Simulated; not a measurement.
Po I, 84 electrons, occupied as [Xe] 4f14 5d8 6s2 6p4 5f2 (not the ground configuration). All-electron calculation, Dirac Kohn-Sham, PBE, spin-unpolarised, spherical densities, finite nucleus; open shells fill j = l - 1/2 first; Fermi nuclear charge, rms radius 5.5628 fm. Program: a radial shooting solver on a logarithmic mesh with Libxc functionals.

Radial electron density D(r) = 4 pi r^2 rho(r):

```
   r/bohr * D(r) (the largest magnitude, 155, reaches the edge; | marks zero)
   0.0024 |               *
 0.003386 |                      *
 0.004814 |                               *
 0.006791 |                                       *
 0.009579 |                                           *
  0.01362 |                                          *
  0.01921 |                                      *
  0.02732 |                                          *
  0.03853 |                                                    *
  0.05479 |                                                      *
  0.07729 |                                             *
    0.109 |                                                 *
    0.155 |                                                 *
   0.2187 |                               *
   0.3109 |                                   *
   0.4386 |                           *
   0.6236 |            *
   0.8797 |        *
    1.241 |   *
    1.764 | *
    2.489 |*
    3.539 *
    4.992 *
    7.098 *
    10.01 *
    14.12 *
    20.08 *
    28.33 *
```

D(r) has 5 maxima, at r = 0.0104, 0.0478, 0.133, 0.340, 8.95 bohr, and minima at 0.0205, 0.0851, 0.241, 5.58 bohr, inside which lie 2.03, 11.02, 30.07, 82.39 electrons.

The run behind this took 0.21 s of wall time on one thread (processor not recorded).
